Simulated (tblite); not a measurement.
Parent: `[CH3:1][O:2][SiH2:3][C:4]([CH3:5])=[C:6]([F:7])[F:8]` with C1–O2–Si3–C4 180°, O2–Si3–C4–C5 0°, C4H8F2OSi.

Computed geometry: GFN2-xTB, gas phase. One conformer each, not checked by frequencies here.

```tsv
coordinate of the parent	value
C1–O2	1.395 Å
O2–Si3	1.618 Å
Si3–C4	1.883 Å
C4–C5	1.496 Å
C4=C6	1.315 Å
C6–F7	1.338 Å
C6–F8	1.338 Å
C1–O2–Si3	128.0°
O2–Si3–C4	100.8°
Si3–C4–C5	122.3°
Si3–C4–C6	116.7°
C5–C4–C6	121.1°
C4–C6–F7	126.9°
C4–C6–F8	124.7°
F7–C6–F8	108.4°
```

How does the shared frame change in `[CH3:1][O:2][SiH2:3][C@@H:4]([CH3:5])[CH:6]([F:7])[F:8]` with C1–O2–Si3–C4 -179°, O2–Si3–C4–C5 59°, Si3–C4–C6–F7 53°, C4H10F2OSi? Atoms pair as C1 = C1, O2 = O2, Si3 = Si3, C4 = C4, C5 = C5, C6 = C6, F7 = F8, F8 = F7 (parent first).

```csv
parent,relative,value in the relative,change
C1–O2,C1–O2,1.396 Å,+0.001
O2–Si3,O2–Si3,1.617 Å,-0.001
Si3–C4,Si3–C4,1.901 Å,+0.018
C4–C5,C4–C5,1.527 Å,+0.031
C4=C6,C4–C6,1.506 Å,+0.191
C6–F7,C6–F8,1.361 Å,+0.023
C6–F8,C6–F7,1.360 Å,+0.022
C1–O2–Si3,C1–O2–Si3,127.5°,-0.5
O2–Si3–C4,O2–Si3–C4,101.3°,+0.5
Si3–C4–C5,Si3–C4–C5,113.2°,-9.1
Si3–C4–C6,Si3–C4–C6,108.4°,-8.3
C5–C4–C6,C5–C4–C6,109.5°,-11.6
C4–C6–F7,C4–C6–F8,111.9°,-15.0
C4–C6–F8,C4–C6–F7,111.8°,-12.9
F7–C6–F8,F8–C6–F7,105.2°,-3.2
```

Of the parent's bonds, C4–C6 changes most (+0.191 Å). Point group Cs → C1.

How does the shared frame change in `[CH3:1][CH2:2][O:3][SiH2:4][C:5]([CH3:6])=[C:7]([F:8])[F:9]` with C1–C2–O3–Si4 60°, C2–O3–Si4–C5 175°, O3–Si4–C5–C6 0°, C5H10F2OSi? Atoms pair as C1 = C2, O2 = O3, Si3 = Si4, C4 = C5, C5 = C6, C6 = C7, F7 = F8, F8 = F9 (parent first).

| parent | relative | value in the relative | change |
| --- | --- | --- | --- |
| C1–O2 | C2–O3 | 1.399 Å | +0.004 |
| O2–Si3 | O3–Si4 | 1.615 Å | -0.003 |
| Si3–C4 | Si4–C5 | 1.884 Å | +0.001 |
| C4–C5 | C5–C6 | 1.496 Å | 0.000 |
| C4=C6 | C5=C7 | 1.314 Å | -0.001 |
| C6–F7 | C7–F8 | 1.338 Å | 0.000 |
| C6–F8 | C7–F9 | 1.338 Å | 0.000 |
| C1–O2–Si3 | C2–O3–Si4 | 129.6° | +1.6 |
| O2–Si3–C4 | O3–Si4–C5 | 101.0° | +0.2 |
| Si3–C4–C5 | Si4–C5–C6 | 122.4° | +0.1 |
| Si3–C4–C6 | Si4–C5–C7 | 116.6° | -0.1 |
| C5–C4–C6 | C6–C5–C7 | 121.0° | -0.1 |
| C4–C6–F7 | C5–C7–F8 | 127.0° | +0.1 |
| C4–C6–F8 | C5–C7–F9 | 124.7° | 0.0 |
| F7–C6–F8 | F8–C7–F9 | 108.4° | 0.0 |

Of the parent's bonds, C1–O2 and O2–Si3 change most and about equally (-0.003 to +0.004 Å). Bonds of the relative outside the shared frame: C1–C2 1.520 Å. Point group Cs → C1.

How does the shared frame change in `[CH3:1][O:2][SiH2:3][SiH2:4][C:5]([CH3:6])=[C:7]([F:8])[F:9]` with C1–O2–Si3–Si4 180°, O2–Si3–Si4–C5 -177°, Si3–Si4–C5–C6 14°, C4H10F2OSi2? Atoms pair as Si3 = Si4, C4 = C5, C5 = C6, C6 = C7, F7 = F8, F8 = F9 (parent first).

```
   parent   relative  value in the relative  change
   Si3–C4     Si4–C5                1.898 Å  +0.015
    C4–C5      C5–C6                1.498 Å  +0.002
    C4=C6      C5=C7                1.314 Å  -0.001
    C6–F7      C7–F8                1.340 Å  +0.002
    C6–F8      C7–F9                1.335 Å  -0.003
Si3–C4–C5  Si4–C5–C6                 121.5°    -0.8
Si3–C4–C6  Si4–C5–C7                 118.2°    +1.5
 C5–C4–C6   C6–C5–C7                 120.3°    -0.8
 C4–C6–F7   C5–C7–F8                 127.0°    +0.1
 C4–C6–F8   C5–C7–F9                 124.7°     0.0
 F7–C6–F8   F8–C7–F9                 108.3°    -0.1
```

Of the parent's bonds, Si3–C4 changes most (+0.015 Å). Bonds of the relative outside the shared frame: C1–O2 1.394, O2–Si3 1.622, Si3–Si4 2.297 Å. Point group Cs → C1.

Time and hardware: 4 timed runs behind this (GFN2-xTB geometry optimisation; inputs of 16 to 19 atoms) took 0.52 to 2.5 s of wall time each, on one thread of Arm Neoverse N1 or Arm Neoverse V1. The hosts were shared, so the times are rough.
